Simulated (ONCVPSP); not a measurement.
## Building the ONCV potential for Cm (PBE, scalar-relativistic).

The input file (ONCVPSP 4.0.1):

```
# ATOM AND REFERENCE CONFIGURATION
# atsym  z   nc   nv     iexc    psfile
  Cm 96.00   13    5        4      upf
#
#   n    l    f
    1    0    2.00
    2    0    2.00
    2    1    6.00
    3    0    2.00
    3    1    6.00
    3    2   10.00
    4    0    2.00
    4    1    6.00
    4    2   10.00
    4    3   14.00
    5    0    2.00
    5    1    6.00
    5    2   10.00
    5    3    7.00
    6    0    2.00
    6    1    6.00
    6    2    1.00
    7    0    2.00
#
# PSEUDOPOTENTIAL AND OPTIMIZATION
# lmax
    3
#
#   l,   rc,      ep,       ncon, nbas, qcut
    0    2.50    0.00    3    7    4.40
    1    2.75    0.00    5    9    6.00
    2    4.00    0.00    3    8    3.40
    3    1.30    0.00    3    8   13.50
#
# LOCAL POTENTIAL
# lloc, lpopt,  rc(5),   dvloc0
    4    5    0.85    2.00
#
# VANDERBILT-KLEINMAN-BYLANDER PROJECTORs
# l, nproj, debl
    0    2    2.20
    1    2    1.70
    2    1    1.40
    3    3    4.00
#
# MODEL CORE CHARGE
# icmod, fcfact, rcfact
    1    0.20    0.00
#
# LOG DERIVATIVE ANALYSIS
# epsh1, epsh2, depsh
   -4.00    5.00    0.02
#
# OUTPUT GRID
# rlmax, drl
    6.00    0.01
#
# TEST CONFIGURATIONS
# ncnf
    4
# nvcnf
#   n    l    f
    5
    5    3    7.00
    6    0    2.00
    6    1    6.00
    6    2    1.00
    7    0    1.00
#
    5
    5    3    7.00
    6    0    2.00
    6    1    6.00
    6    2    1.00
    7    0    0.00
#
    5
    5    3    7.00
    6    0    2.00
    6    1    6.00
    6    2    0.00
    7    0    0.00
#
    5
    5    3    7.00
    6    0    2.00
    6    1    6.00
    6    2    1.50
    7    0    1.50
#
```

Command:

```bash
oncvpsp.x < Cm.dat > Cm.out
```

Output (shortened: citation, most of the input echo, consistency checks and plot data are left out):

```
ONCVPSP  (Optimized Norm-Conservinng Vanderbilt PSeudopotential)
scalar-relativistic version 4.0.1

#   n    l    f        energy (Ha)
    1    0    2.00    -4.7401446E+03
    2    0    2.00    -9.0109618E+02
    2    1    6.00    -7.3588666E+02
    3    0    2.00    -2.3071916E+02
    3    1    6.00    -1.8536744E+02
    3    2   10.00    -1.4883270E+02
    4    0    2.00    -6.0355105E+01
    4    1    6.00    -4.5581797E+01
    4    2   10.00    -3.1686437E+01
    4    3   14.00    -1.7283674E+01
    5    0    2.00    -1.3756149E+01
    5    1    6.00    -9.0951791E+00
    5    2   10.00    -4.4482646E+00
    5    3    7.00    -2.4988151E-01
    6    0    2.00    -2.0598901E+00
    6    1    6.00    -9.5364642E-01
    6    2    1.00    -7.3749538E-02
    7    0    2.00    -1.6635620E-01

Reference configufation results
  iterations    31
  all-electron total energy (Ha)   -3.12256561D+04

Begin loop to  construct optimized pseudo wave functions
and semi-local pseudopoentials for all angular momenta

Calculating optimized projector #   1

 for l=   0

    Fraction of norm inside rc  0.986814
    Optimizing pswf for qcut=   4.40 a_B^-1,  ecut=   9.68 Ha
    Residual kinetic energy error=  3.74D-06 Ha

    Energy error per electron        Cutoff
         Ha          eV             Ha
         0.01000     0.27211        2.90
         0.00100     0.02721        3.95
         0.00010     0.00272        6.86
         0.00001     0.00027        9.07

Calculating optimized projector #   2

 for l=   0

    Fraction of norm inside rc  0.133602
    Optimizing pswf for qcut=   4.40 a_B^-1,  ecut=   9.68 Ha
    Residual kinetic energy error=  1.85D-05 Ha

    Energy error per electron        Cutoff
         Ha          eV             Ha
         0.01000     0.27211        2.41
         0.00100     0.02721        5.12
         0.00010     0.00272        8.29
         0.00001     0.00027       12.99

   Wellstate for l =  1  n =  8
     eigenvalue =   0.7464
     asymptotic potential =   1.2464
     half-point radius =  5.7854

Calculating optimized projector #   1

 for l=   1

    Fraction of norm inside rc  0.952410
    Optimizing pswf for qcut=   6.01 a_B^-1,  ecut=  18.04 Ha
    Residual kinetic energy error=  1.45D-07 Ha

    Energy error per electron        Cutoff
         Ha          eV             Ha
         0.01000     0.27211        4.28
         0.00100     0.02721       10.08
         0.00010     0.00272       12.96
         0.00001     0.00027       15.10

Calculating optimized projector #   2

 for l=   1

    Fraction of norm inside rc  0.170357
    Optimizing pswf for qcut=   6.01 a_B^-1,  ecut=  18.04 Ha
    Residual kinetic energy error=  3.39D-07 Ha

    Energy error per electron        Cutoff
         Ha          eV             Ha
         0.01000     0.27211        4.15
         0.00100     0.02721       10.11
         0.00010     0.00272       13.25
         0.00001     0.00027       15.52

Calculating optimized projector #   1

 for l=   2

    Fraction of norm inside rc  0.761847
    Optimizing pswf for qcut=   3.40 a_B^-1,  ecut=   5.78 Ha
    Residual kinetic energy error=  2.63D-06 Ha

    Energy error per electron        Cutoff
         Ha          eV             Ha
         0.01000     0.27211        3.10
         0.00100     0.02721        4.00
         0.00010     0.00272        4.84
         0.00001     0.00027        5.59

   Wellstate for l =  3  n =  7
     eigenvalue =   3.7501
     asymptotic potential =   4.2501
     half-point radius =  2.8294

   Wellstate for l =  3  n =  8
     eigenvalue =   7.7501
     asymptotic potential =   8.2501
     half-point radius =  2.6212

Calculating optimized projector #   1

 for l=   3

    Fraction of norm inside rc  0.641197
    Optimizing pswf for qcut=  13.49 a_B^-1,  ecut=  91.00 Ha
    Residual kinetic energy error=  1.33D-07 Ha

    Energy error per electron        Cutoff
         Ha          eV             Ha
         0.01000     0.27211       53.05
         0.00100     0.02721       64.11
         0.00010     0.00272       72.86
         0.00001     0.00027       80.14

Calculating optimized projector #   2

 for l=   3

    Fraction of norm inside rc  0.076344
    Optimizing pswf for qcut=  13.49 a_B^-1,  ecut=  91.00 Ha
    Residual kinetic energy error=  4.50D-07 Ha

    Energy error per electron        Cutoff
         Ha          eV             Ha
         0.01000     0.27211       52.38
         0.00100     0.02721       64.87
         0.00010     0.00272       74.54
         0.00001     0.00027       82.32

Calculating optimized projector #   3

 for l=   3

    Fraction of norm inside rc  0.081607
    Optimizing pswf for qcut=  13.49 a_B^-1,  ecut=  91.00 Ha
    Residual kinetic energy error=  3.45D-06 Ha

    Energy error per electron        Cutoff
         Ha          eV             Ha
         0.01000     0.27211       58.07
         0.00100     0.02721       70.72
         0.00010     0.00272       80.35
         0.00001     0.00027       87.65

Construct Vanderbilt / Kleinmman-Bylander projectors

B matrix Hermiticity error, ll=   0
   1   2    2.0960E-04

  Orthonormal projector coefficients  2.3052E+01  1.2900E+00

B matrix Hermiticity error, ll=   1
   1   2   -1.6709E-04

  Orthonormal projector coefficients  1.4652E+01  8.3501E-01

B matrix Hermiticity error, ll=   3
   1   2   -8.3780E-04
   1   3    1.2877E-03
   2   3    4.4624E-04

  Orthonormal projector coefficients -4.8753E+00  3.3534E+00 -2.1967E+00

Model core correction analysis
  based on d2Exc/dn_idn_j

d2excae - all-electron derivatives

   -1.573463D-02   -1.537842D-02   -1.148913D-02   -3.833464D-03
   -1.877462D-03
   -1.537820D-02   -2.237477D-02   -1.769483D-02   -4.354552D-03
   -1.337251D-03
   -1.148828D-02   -1.769481D-02   -1.992088D-02   -9.004650D-03
   -3.112641D-03
   -3.859244D-03   -4.357403D-03   -9.058135D-03   -1.346161D-02
   -1.195826D-02
   -1.927405D-03   -1.342284D-03   -3.209873D-03   -1.219198D-02
   -1.481081D-02

d2excps - pseudofunction derivatives with no core correction

   -2.926403D-02   -2.590055D-02   -1.643153D-02   -3.888571D-03
   -2.560327D-03
   -2.589916D-02   -3.236068D-02   -1.751585D-02   -3.721171D-03
   -2.495880D-03
   -1.643088D-02   -1.751589D-02   -2.035723D-02   -8.706431D-03
   -3.167247D-03
   -3.914305D-03   -3.723967D-03   -8.759814D-03   -1.473819D-02
   -1.261383D-02
   -2.610276D-03   -2.500844D-03   -3.264449D-03   -1.284757D-02
   -1.488422D-02

rms 2nd derivative error    4.734488E-03

Polynomial model core charge

d2excps - pseudofunction derivatives with core correction

   -1.834452D-02   -1.722973D-02   -1.330902D-02   -3.756954D-03
   -1.906196D-03
   -1.722967D-02   -1.798799D-02   -1.466988D-02   -3.608032D-03
   -1.236349D-03
   -1.330820D-02   -1.466976D-02   -1.900151D-02   -8.633504D-03
   -2.995025D-03
   -3.782687D-03   -3.610825D-03   -8.686875D-03   -1.471672D-02
   -1.259762D-02
   -1.956102D-03   -1.241378D-03   -3.092234D-03   -1.283136D-02
   -1.475559D-02

rms 2nd derivative error    1.581504E-03

Pseudoatom total energy  -97.661207

Diagnostic tests using Vanderbilt-Kleinman-Bylander pseudopotentials
  1 or more projectors used as specified by nproj input data

   l    rcore       rmatch      e in        delta e   norm test  slope test

   0   2.5031254   2.5791257  -2.0598901   0.0000052   1.0001981   1.0001842
   0   2.5031254   2.5791257  -0.1663562   0.0000068   1.0000490   0.9999618

   1   2.7545477   2.8381817  -0.9536464   0.0000004   1.0001068   1.0001052
   1   2.7545477   2.8381817   0.7463536   0.0000085   1.0001221   1.0001221

   2   4.0153470   4.1372616  -0.0737495  -0.0000082   0.9999895   0.9999181

   3   1.3040754   1.3436700  -0.2498815  -0.0000812   1.0002314   1.0000700
   3   1.3040754   1.3436700   3.7501185  -0.0001231   1.0006982   1.0006982
   3   1.3040754   1.3436700   7.7501185   0.0002660   1.0007453   1.0007453

 Testing for bound ghosts
   n   l    E NL Schr. Eq   E Basis Diag.   E Cutoff

       0                      -16.695165     30.62  WARNING - GHOST(-)
   1   0       -2.059885       -2.059784     30.62
   2   0       -0.166349       -0.157577     30.62

       1                       -9.472439     52.38  WARNING - GHOST(-)
   2   1       -0.953646       -0.953640     52.38

       2                       -4.734415     16.03  WARNING - GHOST(-)
   3   2       -0.073758       -0.073575     16.03

   4   3       -0.249963       -0.244851    290.11

 Testing for highly-localized positive-energy ghosts
       l    <radius>/rc     E Basis Diag.   E Cutoff

       0        0.852235        1.529674     30.62  WARNING - GHOST(+)

Test configuration 0

   n   l     f        eae           eps        diff
   1   0  2.0000-4740.14456048
   2   0  2.0000 -901.09617575
   2   1  6.0000 -735.88666350
   3   0  2.0000 -230.71916130
   3   1  6.0000 -185.36743884
   3   2 10.0000 -148.83270103
   4   0  2.0000  -60.35510509
   4   1  6.0000  -45.58179679
   4   2 10.0000  -31.68643659
   4   3 14.0000  -17.28367390
   5   0  2.0000  -13.75614870
   5   1  6.0000   -9.09517914
   5   2 10.0000   -4.44826456
   5   3  7.0000   -0.24988151   -0.24996267   -8.12D-05
   6   0  2.0000   -2.05989006   -2.05988488    5.18D-06
   6   1  6.0000   -0.95364642   -0.95364605    3.74D-07
   6   2  1.0000   -0.07374954   -0.07375778   -8.24D-06
   7   0  2.0000   -0.16635620   -0.16634945    6.75D-06

    Total energies and differences
      AE_ref= -3.12256561D+04  AE_tst= -3.12256561D+04  dif=  0.00D+00
      PS_ref= -9.76612074D+01  PS_tst= -9.76612074D+01  dif=  1.34D-12
      PSP excitation error= -1.34D-12

Test configuration 1

   n   l     f        eae           eps        diff
   1   0  2.0000-4740.38169311
   2   0  2.0000 -901.33230017
   2   1  6.0000 -736.12279464
   3   0  2.0000 -230.95495246
   3   1  6.0000 -185.60323064
   3   2 10.0000 -149.06846491
   4   0  2.0000  -60.59098764
   4   1  6.0000  -45.81767896
   4   2 10.0000  -31.92229946
   4   3 14.0000  -17.51950372
   5   0  2.0000  -13.99198447
   5   1  6.0000   -9.33104959
   5   2 10.0000   -4.68413929
   5   3  7.0000   -0.48560175   -0.48753789   -1.94D-03
   6   0  2.0000   -2.29636862   -2.29831402   -1.95D-03
   6   1  6.0000   -1.18986085   -1.19056557   -7.05D-04
   6   2  1.0000   -0.28776700   -0.28764365    1.23D-04
   7   0  1.0000   -0.36333840   -0.36371944   -3.81D-04

    Total energies and differences
      AE_ref= -3.12256561D+04  AE_tst= -3.12253936D+04  dif=  2.62D-01
      PS_ref= -9.76612074D+01  PS_tst= -9.73984480D+01  dif=  2.63D-01
      PSP excitation error= -2.98D-04

Test configuration 2

   n   l     f        eae           eps        diff
   1   0  2.0000-4740.65808961
   2   0  2.0000 -901.60723908
   2   1  6.0000 -736.39774501
   3   0  2.0000 -231.22917734
   3   1  6.0000 -185.87745222
   3   2 10.0000 -149.34267322
   4   0  2.0000  -60.86531688
   4   1  6.0000  -46.09200579
   4   2 10.0000  -32.19659781
   4   3 14.0000  -17.79373307
   5   0  2.0000  -14.26617465
   5   1  6.0000   -9.60530148
   5   2 10.0000   -4.95844782
   5   3  7.0000   -0.75912381   -0.76377608   -4.65D-03
   6   0  2.0000   -2.57127841   -2.57599114   -4.71D-03
   6   1  6.0000   -1.46269050   -1.46449979   -1.81D-03
   6   2  1.0000   -0.53375787   -0.53287131    8.87D-04

    Total energies and differences
      AE_ref= -3.12256561D+04  AE_tst= -3.12249220D+04  dif=  7.34D-01
      PS_ref= -9.76612074D+01  PS_tst= -9.69257860D+01  dif=  7.35D-01
      PSP excitation error= -1.40D-03

Test configuration 3

psatom: WARNING lschvkbb convergence error n,l,iter=   3   2   3
ea(ii),et,emin,emax -7.375778E-02 -8.113356E-02 -8.113356E-02 -8.113356E-02
run_config: WARNING for fully non-local PS atom, stg. 1
 WARNING no output for configuration 4

Test configuration 4

   n   l     f        eae           eps        diff
   1   0  2.0000-4740.13125140
   2   0  2.0000 -901.08206885
   2   1  6.0000 -735.87254949
   3   0  2.0000 -230.70535303
   3   1  6.0000 -185.35363625
   3   2 10.0000 -148.81881775
   4   0  2.0000  -60.34132372
   4   1  6.0000  -45.56799805
   4   2 10.0000  -31.67261438
   4   3 14.0000  -17.26988701
   5   0  2.0000  -13.74222170
   5   1  6.0000   -9.08112771
   5   2 10.0000   -4.43386505
   5   3  7.0000   -0.23536673   -0.23747719   -2.11D-03
   6   0  2.0000   -2.04454953   -2.04721212   -2.66D-03
   6   1  6.0000   -0.93979415   -0.94051109   -7.17D-04
   6   2  1.5000   -0.06636553   -0.06655997   -1.94D-04
   7   0  1.5000   -0.16121537   -0.16122994   -1.46D-05

    Total energies and differences
      AE_ref= -3.12256561D+04  AE_tst= -3.12256092D+04  dif=  4.68D-02
      PS_ref= -9.76612074D+01  PS_tst= -9.76143765D+01  dif=  4.68D-02
      PSP excitation error= -8.74D-06
```

Note: ghosts flagged at negative energy: s at -454.3 eV, p at -257.8 eV, d at -128.8 eV; GHOST(+) flagged for s at 41.6 eV. A true bound ghost makes a file unfit for plane-wave use.

The run took about 7.2 s on one core of a shared server CPU.
